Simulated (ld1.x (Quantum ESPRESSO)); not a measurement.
**Varying the TM potential for neptunium**

Base potential:

* Element: Np
* Generator: ld1.x (Quantum ESPRESSO) 7.5
* Type: norm-conserving Troullier–Martins (Kleinman–Bylander form)
* Functional: PBE
* Relativity: scalar-relativistic
* Frozen core: [Xe] 4f14 5d10
* Valence charge: 15
* Reference configuration: 5f3.5 6s2 6p6 6d1.5 7s2 7p0
* Partial waves: 6s (bound): rc 1.75 bohr; 6p (bound): rc 1.80 bohr; 6d (bound): rc 2.55 bohr; 5f (bound): rc 1.30 bohr
* Local potential: all-electron potential smoothed inside 1.95 bohr (lloc = -1)
* Core correction: a·sin(br)/r model core inside 1.15 bohr

Occupied shells without a wave of their own: 7s. They enter only through the test configuration that unscreens the potential, and ld1.x also counts them in the model core charge.

All-electron outer shells of the reference configuration (PBE, scalar-relativistic, ld1.x):

```json
{"shell": "5p", "level (eV)": "-219.66", "outermost node (bohr)": "0.40", "outermost maximum (bohr)": "0.69"}
{"shell": "5d", "level (eV)": "-106.83", "outermost node (bohr)": "0.42", "outermost maximum (bohr)": "0.78"}
{"shell": "6s", "level (eV)": "-51.40", "outermost node (bohr)": "0.76", "outermost maximum (bohr)": "1.31"}
{"shell": "6p", "level (eV)": "-25.07", "outermost node (bohr)": "0.87", "outermost maximum (bohr)": "1.58"}
{"shell": "5f", "level (eV)": "-5.85", "outermost node (bohr)": "0.43", "outermost maximum (bohr)": "1.00"}
{"shell": "7s", "level (eV)": "-4.50", "outermost node (bohr)": "1.70", "outermost maximum (bohr)": "3.38"}
{"shell": "6d", "level (eV)": "-2.67", "outermost node (bohr)": "1.04", "outermost maximum (bohr)": "2.29"}
{"shell": "7p", "level (eV)": "-1.18", "outermost node (bohr)": "2.15", "outermost maximum (bohr)": "4.79"}
```

Cutoffs, loose and tight: the cutoffs (Ry, on a coarse ladder) from which the occupation-weighted sum of valence levels, in a spherical-Bessel basis at the reference potential, stays within 10 and 1 mRy of its value at 400 Ry. They do not see the model core or the augmentation charge, which bear on the density cutoff. Test errors are all-electron minus pseudo excitation energies from the reference, over the configurations 5f4 6s2 6p6 6d1 7s2 7p0; 5f4 6s2 6p6 6d1 7s1 7p0; 5f4 6s2 6p6 6d1 7s0 7p0; 5f5 6s2 6p6 6d0 7s2 7p0; 5f4 6s2 6p5 6d1 7s2 7p0; 5f4 6s2 6p6 6d1 7s1.5 7p0; 5f4 6s2 6p6 6d1 7s0 7p2. A dash means not determined; rows that change the core or the reference have their own tests. The largest error is taken over the tests solved by every variant that gives reliable tests at all: 5f4 6s2 6p5 6d1 7s2 7p0; 5f4 6s2 6p6 6d1 7s0 7p0; 5f4 6s2 6p6 6d1 7s1 7p0; 5f4 6s2 6p6 6d1 7s1.5 7p0; 5f4 6s2 6p6 6d1 7s2 7p0; 5f5 6s2 6p6 6d0 7s2 7p0.

With those shells counted twice in exchange and correlation these files are broken, and their errors move erratically; no question is asked of them.

A true bound ghost makes a file unfit for plane-wave use even where its test errors are small: the radial tests pick states by their node count and pass the ghost by. Where a test does run into it, the solver fails or the error is huge.

| change | outcome | cutoff, loose | cutoff, tight | bound ghosts | largest test error (meV) |
| --- | --- | --- | --- | --- | --- |
| base | generated, misses its reference levels by 0.32 eV | 120 Ry | 140 Ry | none | -1462 |
| wave 6p (bound): rc 1.80 bohr becomes 6p (bound): rc 1.12 bohr | generated, misses its reference levels by 0.32 eV | over 300 Ry | over 300 Ry | p | -1466 |
| wave 6p (bound): rc 1.80 bohr becomes 6p (bound): rc 1.38 bohr | generated, misses its reference levels by 0.32 eV | 140 Ry | 230 Ry | none | -1461 |
| wave 6p (bound): rc 1.80 bohr becomes 6p (bound): rc 1.54 bohr | generated, misses its reference levels by 0.32 eV | 120 Ry | 140 Ry | none | -1462 |
| wave 6p (bound): rc 1.80 bohr becomes 6p (bound): rc 1.68 bohr | generated, misses its reference levels by 0.32 eV | 120 Ry | 140 Ry | none | -1462 |
| wave 6p (bound): rc 1.80 bohr becomes 6p (bound): rc 1.88 bohr | generated, misses its reference levels by 0.32 eV | 120 Ry | 140 Ry | none | -1461 |
| wave 6p (bound): rc 1.80 bohr becomes 6p (bound): rc 2.00 bohr | generated, misses its reference levels by 0.32 eV | 120 Ry | 140 Ry | none | -1461 |
| wave 6p (bound): rc 1.80 bohr becomes 6p (bound): rc 2.20 bohr | generated, misses its reference levels by 0.32 eV | 120 Ry | 140 Ry | none | -1460 |
| wave 6p (bound): rc 1.80 bohr becomes 6p (bound): rc 2.32 bohr | generated, misses its reference levels by 0.32 eV | 120 Ry | 140 Ry | none | -1459 |
| wave 6p (bound): rc 1.80 bohr becomes 6p (bound): rc 2.50 bohr | generated, misses its reference levels by 0.32 eV | 120 Ry | 140 Ry | none | -1458 |
| wave 6p (bound): rc 1.80 bohr becomes 6p (bound): rc 2.70 bohr | generated, misses its reference levels by 0.32 eV | 120 Ry | 140 Ry | none | -1457 |

Reading the sweep of the p radius (base included, trends over the rows without a ghost): The loose cutoff stays near 120 Ry. The median size of the test errors (rows with all tests solved) stays near 210.6 meV. Bound ghosts are found at 1.12 bohr.

Cost: 11 timed runs behind this needed 3 to 5.5 s of wall time each (median 3.2 s), on one thread (processor not recorded).
